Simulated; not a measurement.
Species: the nitrogen ion N3+. Configuration: 1s1 2s2 3d1 (not the ground configuration). Method: scalar-relativistic Kohn-Sham, LDA (Slater exchange, Perdew-Zunger correlation), spin-polarised, spherical densities, finite nucleus; open shells are filled with parallel spins first; Fermi nuclear charge, rms radius 2.5582 fm; computed with a radial shooting solver on a logarithmic mesh with Libxc functionals.

Unscreened Slater integrals over Kohn-Sham orbitals (cm^-1). They are taken over the spin-up orbitals. Empty in this configuration: 2p.

integral,value
"F0(3d,3d)",84289
"F2(3d,3d)",43232
"F4(3d,3d)",27888
"F0(3d,2s)",107130
"G2(3d,2s)",23579
"F0(3d,1s)",110920
"G2(3d,1s)",339.46
"F0(3d,2p)",108100
"F2(3d,2p)",29266
"G1(3d,2p)",25510
"G3(3d,2p)",14634
"F0(2s,2s)",201030
"F0(2s,1s)",281830
"G0(2s,1s)",25583
"F0(2s,2p)",212880
"G1(2s,2p)",122890
"F0(1s,1s)",945780
"F0(1s,2p)",316780
"G1(1s,2p)",53399
"F0(2p,2p)",231260
"F2(2p,2p)",109380

Derived for the open shells (J is the average intra-shell exchange parameter used in DFT+U). 3d: Racah B = F2/49 - 5 F4/441 = 566.1 cm^-1, C = 35 F4/441 = 2213 cm^-1, C/B = 3.91, F4/F2 = 0.645, J = (F2 + F4)/14 = 5080 cm^-1.

The calculation behind this took 0.09 s of wall time on one thread (processor not recorded).
